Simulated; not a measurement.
A set of 12 reactions (ligand exchange), with CCSD(T)/CBS values in kJ/mol:

| reaction | ΔE |
| --- | --- |
| `NC(F)[SiH2]O` + `[OH][AlH2]` → `O[SiH2][O][AlH2]` + `NCF` | -158.8 |
| `[SiH3]C[SiH2]Br` + HCl → `Cl[SiH2]Br` + `C[SiH3]` | -83.2 |
| `[F][GeH2][I]` + `BCS` → `BC[S][GeH2][F]` + HI | 24.9 |
| `O/C(S)=[CH]/[AlH2]` + `C=CCO` → `C=CC[O][AlH2]` + `C=C(O)S` | -110.5 |
| `C[SiH](O)[GeH2][OH]` + NH₃ → `[NH2][GeH2][OH]` + `C[SiH2]O` | -5.3 |
| `OC(O)(F)[SiH3]` + `[SiH3]SS` → `[SiH3]SS[SiH3]` + `OC(O)F` | -95.2 |
| `NBS` + H–F → `NBF` + H₂S | -65.8 |
| `F[SiH2]C=S` + HCl → `F[SiH2]Cl` + `C=S` | -100.6 |
| `O/C(S)=[CH]/[AlH2]` + `C[SeH]` → `C[Se][AlH2]` + `C=C(O)S` | -98.8 |
| `NBS` + `NC=O` → `NBNC=O` + H₂S | -14.0 |
| `[BH2][AlH][BH]O` + `OC(O)O` → `BOC(O)O` + `O[BH][AlH2]` | -164.4 |
| `O[SiH](O)[CH2][GeH3]` + `[NH2][GeH2][F]` → `[F][GeH2][NH][GeH3]` + `C[SiH](O)O` | -14.7 |

Program: an electronic-structure code. Geometries: PBE0-D4/def2-TZVP. ΔE: electronic, gas phase. CCSD(T)/CBS is the MP2 limit (def2-TZVPP, def2-QZVPP) plus CCSD(T) − MP2 in def2-TZVPP, frozen cores. This one scheme is used for every species. Double bonds are as drawn, so ΔE can hold a change between cis and trans. DFT in def2-TZVPP. B3LYP here is the variant with VWN-RPA as its local correlation; programs differ in this. Elements past krypton have def2 core potentials. For Br, Ge, I, Se outer-core shells are correlated without core-valence functions, which leaves a few kJ/mol of doubt a bond. Scalar relativity is left out up to krypton. Each species was taken in one conformer, which may not be the lowest.

Question: Give the mean, mean absolute and largest difference (level minus CCSD(T)/CBS, kJ/mol) for: PBE-D4, PBE0-D4, B3LYP-D4, ωB97X-V, ωB97M-V, B2PLYP, r2SCAN, B3LYP, HF/def2-TZVPP, SCS-MP2/def2-TZVPP, HF/def2-QZVPP, MP2/def2-QZVPP, HF/CBS(def2), CCSD/CBS(def2). (Estimate.)

Answer: the program gave:
```tsv
level	mean	mean absolute	largest
PBE-D4	7.4	7.5	19.4
PBE0-D4	4.4	4.8	11.1
B3LYP-D4	-0.1	3.4	-9.0
ωB97X-V	0.3	3.1	-7.5
ωB97M-V	0.0	3.2	-8.3
B2PLYP	-2.5	4.4	-10.2
r2SCAN	1.5	3.8	7.0
B3LYP	-1.7	5.0	-14.8
HF/def2-TZVPP	-11.3	13.0	-28.6
SCS-MP2/def2-TZVPP	-3.5	4.4	-10.3
HF/def2-QZVPP	-11.8	13.8	-30.6
MP2/def2-QZVPP	-1.5	3.6	-8.6
HF/CBS(def2)	-11.9	13.9	-30.8
CCSD/CBS(def2)	-1.3	1.9	-4.0
```

The largest T1 diagnostic in the set is 0.016, for `C=S` (customary mark 0.02).

CCSD(T)/CBS is a level of theory with its own doubt, and the functionals carry their triple-zeta basis error, so these figures describe this set and don't rank the functionals.

Wall times of runs on species here (2 to 13 atoms): PBE-D4/def2-TZVPP single point (43 runs), 0.2 to 5.5 s each on 2 to 4 threads, plus one NVIDIA H100 GPU for 2 of the runs; wB97X-V/def2-TZVPP single point (43 runs), 0.4 to 17 s each on 2 to 4 threads, plus one NVIDIA H100 GPU for 2 of the runs; MP2/def2-QZVPP single point (28 runs), 3.4 to 47 s each on 2 to 4 threads, plus one NVIDIA H100 GPU for 3 of the runs; PBE0-D4/def2-TZVP vibrational analysis (33 runs), 1.2 s to 4.6 min each on 2 to 4 threads, plus one NVIDIA H100 GPU for one of the runs. They ran on various AMD EPYC, Arm Neoverse and Intel Xeon processors (where recorded). Some hosts and some GPUs were shared, and the program was a development build.
